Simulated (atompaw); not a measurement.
## Building the PAW (atompaw) potential for Br (Z = 35) (PBE, scalar-relativistic).

The input file (atompaw 4.2.0.5):

```
Br 35
GGA-PBE scalarrelativistic loggrid 1500 logderivrange -9 5 351
4 4 3 0 0 0
4 1 3
0 0 0
c
c
c
v
c
c
v
v
2
1.50 1.50 1.45 1.20
y
-2.2
n
y
-1.05
n
y
-5.2
n
custom polynom vanderbiltortho besselshape
3 -0.5 troulliermartins
1.50
1.50
1.50
1.50
0.60
0.60
PWSCFOUT
UPFDX 0.0125d0 UPFXMIN -7.d0 UPFZMESH 35.d0
END
```

Command:

```bash
atompaw < Br.input > Br.log
```

Output (summary file):

```
Completed calculations for Br (AE)

 Exchange-correlation type: GGA, Perdew-Burke-Ernzerhof

 Radial integration grid is logarithmic
 r0 =   2.4221331E-04 h =   8.4774659E-03   n =      1500 rmax =   8.0000000E+01

 Scalar relativistic calculation

 AEatom converged in  29 iterations
   nz     =  35.00
   delta  =       5.095087028167E-17

 All Electron Orbital energies:
  n  l      occupancy      energy
  1  0      2.0000000E+00 -9.8067087E+02
  2  0      2.0000000E+00 -1.2916747E+02
  3  0      2.0000000E+00 -1.9271053E+01
  4  0      2.0000000E+00 -3.0750702E+00
  2  1      6.0000000E+00 -1.1413638E+02
  3  1      6.0000000E+00 -1.4523755E+01
  4  1      3.0000000E+00 -2.0745552E+00
  3  2      1.0000000E+01 -6.6727302E+00

 Total energy
   Total                    :    -5210.22993046947158

 ---
 Completed calculations for Br (SC)

 Exchange-correlation type: GGA, Perdew-Burke-Ernzerhof

 Radial integration grid is logarithmic
 r0 =   2.4221331E-04 h =   8.4774659E-03   n =      1500 rmax =   8.0000000E+01

 Scalar relativistic calculation

 SCatom converged in   1 iterations
   nz     =  35.00
   delta  =       5.934863934709E-18

 Valence Electron Orbital energies:
  n  l      occupancy      energy
   4  0      2.0000000E+00 -3.0750702E+00
   4  1      3.0000000E+00 -2.0745552E+00
   3  2      1.0000000E+01 -6.6727302E+00

 Total energy
   Total                    :    -5210.22993046655847
   Valence                  :     -448.13091898864337

 PAW parameters:
       lmax =            2
         rc =    1.5007076379299709
        irc =         1031
   rc_shape =    1.5007076379299709
    rc_vloc =    1.4506639161843333
    rc_core =    1.2037995431352766
   Vloc: Norm-conserving Troullier-Martins with l= 3;e=  -5.0000E-01
   Projector type: polynomial pseudization + Vanderbilt ortho.
   Bessel compensation charge shape zeroed at rc

 Number of basis functions     6
 No.   n  nodes  l      Energy         Cp coeff         Occ
  1    4    3    0   -0.3075070E+01  0.4313862E+03  0.2000000E+01
  2  999    4    0   -0.2200000E+01  0.2152929E+03  0.0000000E+00
  3    4    2    1   -0.2074555E+01  0.9221184E+03  0.3000000E+01
  4  999    3    1   -0.1050000E+01  0.3972402E+03  0.0000000E+00
  5    3    0    2   -0.6672730E+01  0.8378563E+02  0.1000000E+02
  6  999    1    2   -0.5200000E+01  0.1032653E+03  0.0000000E+00

 Eigenvalues of overlap operator (in the basis of projectors):
    1        3.94713703E-01
    2        1.58971195E+00
    3        2.40192380E+00
    4        1.36929542E+03
    5        5.94673022E+03
    6        2.09990666E+04

 Orbital leakage outside PAW augmentation regions
   orb  is_core?  %out_of_sphere
   1 0    T           0.00
   2 0    T           0.00
   3 0    T           0.07
   4 0    F          52.69
   2 1    T           0.00
   3 1    T           0.17
   4 1    F          67.98
   3 2    F           1.02

 Summary of PAW energies
   Total valence energy     :   -448.13096702447262
   Smooth energy            :    218.96465172318403
   One center               :   -667.09561874765666
   Smooth kinetic           :    273.21359780936552
   Vloc energy              :    -54.39686719565182
   Smooth exch-corr         :    -27.44670696896172
   One-center xc            :   -155.31201793847561
```

Note: ghost states, extra bound levels that the all-electron valence spectrum of the same l lacks: s at -395.5 eV, p at -119.0 eV. A true bound ghost makes a file unfit for plane-wave use.

The run took about 1.8 s on one core of a shared server CPU.
